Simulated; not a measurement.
Input (PBE0/def2-TZVP):

Input:
```yaml
crystal:
  periodic: [false, false, false]
  atoms:
    - {symbol: N, position_ang: [2.28774589, -0.78332964, 0.00392215]}
    - {symbol: C, position_ang: [0.98818223, -0.72138654, 0.01914124]}
    - {symbol: C, position_ang: [0.03080497, -1.75111107, 0.07933564]}
    - {symbol: C, position_ang: [-1.33351239, -1.38539694, 0.08161684]}
    - {symbol: C, position_ang: [-1.66365520, -0.06263936, 0.02594816]}
    - {symbol: Se, position_ang: [-0.07262927, 0.98267092, -0.04375251]}
    - {symbol: H, position_ang: [2.71207886, 0.13688699, -0.04388441]}
    - {symbol: H, position_ang: [0.36466145, -2.78047876, 0.12158883]}
    - {symbol: H, position_ang: [-2.10936065, -2.14642044, 0.12705190]}
    - {symbol: H, position_ang: [-2.64312320, 0.38571181, 0.01912274]}
basis:
  gaussian:
    orbitals: def2-TZVP
hamiltonian:
  xc: {name: PBE0}
total_charge: -1
```

Output:

```
Functional definition: PBE0
integrals: 0.17 GiB planned
1463 factors; their error is unknown
0.37 GiB of the device are held for the grids
1.35 GiB of device memory are held for the factors and their scratch space
mean field: 1.22 GiB planned
mean field evaluation 1: about -71030.2420 eV, gradient 6.5e1 eV
mean field evaluation 2: about -70981.9314 eV, gradient 1.4e2 eV
mean field evaluation 4: about -71038.7500 eV, gradient 2.0e1 eV
mean field evaluation 8: about -71039.7346 eV, gradient 2.3e-1 eV
mean field evaluation 16: about -71040.1487 eV, gradient 1.8e-3 eV
mean field -71040.14867616 eV, -2610.6773111067 hartree, gradient 3.3e-5 eV, S^2 0.000000; 0 other end points of the search recorded, 0 dependent functions left out
reference -71040.14870514 eV, -2610.6773121718 hartree; 35, 35 occupied and 192, 192 virtual orbitals, 1463 factors
Total energy: -71040.14870514 eV, -2610.6773121718 hartree
```
